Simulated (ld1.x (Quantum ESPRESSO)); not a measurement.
# PBE ultrasoft dataset for Cu (Z = 29), scalar-relativistic all-electron reference.

* Element: copper (Cu)
* Generator: ld1.x (Quantum ESPRESSO) 7.5
* Type: ultrasoft
* Functional: PBE
* Relativity: scalar-relativistic
* Frozen core: [Ne] 3s2
* Valence charge: 17
* Reference configuration: 3p6 3d10 4s0.5 4p0.5
* Partial waves: 4s (bound): rcut 1.95, rcutus 2.55 bohr; 4s channel at 0.1 Ry: rcut 1.95, rcutus 2.55 bohr; 3p (bound): rcut 1.05, rcutus 1.30 bohr; 4p (bound): rcut 1.05, rcutus 1.30 bohr; 3d (bound): rcut 1.10, rcutus 1.50 bohr; 3d channel at 1.85 Ry: rcut 1.10, rcutus 1.50 bohr
* Local potential: all-electron potential smoothed inside 2.00 bohr (lloc = -1)
* Core correction: Bessel-smoothed model core, default radius (core density twice the valence density)
* Augmentation charge: built from norm-conserving waves at rcut, not smoothed further

Calculated quality:

- Largest excitation error: -5258 meV (all-electron minus pseudo) for 3p6 3d7 4s0 4p0, out of 7 test configurations
- Lowest eigenvalue of the overlap operator: 0.19 (p channel)

A Bessel basis up to 400 Ry misses an occupied level by 0.83 Ry, so cutoffs and ghosts were not judged. The potential misses its own reference levels by up to 0.3 eV.

Generation and tests took about 1.6 s on one core of a shared server CPU.
